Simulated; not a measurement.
Species: Eu III. Configuration: [Xe] 4f7.

All-electron calculation, scalar-relativistic Kohn-Sham, LDA (Slater exchange, Perdew-Wang correlation), spin-polarised, spherical densities, finite nucleus; open shells are filled with parallel spins first (spin-orbit coupling, left out, can overturn this in heavy ions); Fermi nuclear charge, rms radius 5.1115 fm. Program: a radial shooting solver on a logarithmic mesh with Libxc functionals.

Energy parts (eV):
total: -294850.80
kinetic: 315761.01
electron-nucleus: -718063.38
Hartree: 113836.88
exchange-correlation: -6385.30

Orbitals (lengths in bohr, moments of r in powers of bohr; <r^-3> diverges for s and p1/2):
| orbital | occ. | eigenvalue (eV) | <r^-3> | <r> |
|---|---|---|---|---|
| 1s down | 1 | -48328.99 | - | 0.02234 |
| 1s up | 1 | -48328.99 | - | 0.02234 |
| 2s up | 1 | -7947.961 | - | 0.09518 |
| 2s down | 1 | -7947.876 | - | 0.09518 |
| 2p up | 3 | -7086.800 | 10770 | 0.08392 |
| 2p down | 3 | -7086.740 | 10770 | 0.08392 |
| 3s up | 1 | -1759.029 | - | 0.2500 |
| 3s down | 1 | -1756.644 | - | 0.2498 |
| 3p up | 3 | -1490.914 | 2240 | 0.2483 |
| 3p down | 3 | -1488.549 | 2245 | 0.2481 |
| 3d up | 5 | -1131.123 | 303.5 | 0.2262 |
| 3d down | 5 | -1129.273 | 304.2 | 0.2259 |
| 4s up | 1 | -361.0166 | - | 0.5666 |
| 4s down | 1 | -355.5205 | - | 0.5666 |
| 4p up | 3 | -272.7754 | 498.4 | 0.6000 |
| 4p down | 3 | -267.3126 | 497.9 | 0.6002 |
| 4d up | 5 | -149.7496 | 56.05 | 0.6548 |
| 4d down | 5 | -144.3679 | 55.87 | 0.6559 |
| 5s up | 1 | -59.4852 | - | 1.371 |
| 5s down | 1 | -56.4940 | - | 1.393 |
| 5p up | 3 | -38.2557 | 67.52 | 1.604 |
| 5p down | 3 | -35.9891 | 62.86 | 1.643 |
| 4f up | 7 | -17.8619 | 6.968 | 0.9362 |
| 4f down | 0 | -13.2741 | 6.483 | 1.018 |

The highest occupied level is 4f up at -17.862 eV. For comparison, the ionisation energy in NIST's Atomic Spectra Database is 24.84 eV (semi-empirical). In exact Kohn-Sham theory the highest level is minus the ionisation energy, but local and semilocal functionals leave it too shallow, through self-interaction and a potential that decays too fast; potentials with the right tail come closer. Summed over all electrons, <r^2> = 39.88 bohr^2, which gives a Langevin (diamagnetic) susceptibility term of -31.6 x 10^-6 cm^3/mol. Spin moment in Bohr magnetons: 7. The spin density at the nucleus is -0.45 e/bohr^3 (1s 0.01, 2s -1.15, 3s -12.85, 4s 0.72, 5s 12.82).

The run behind this needed 0.24 s of wall time on one thread (processor not recorded).
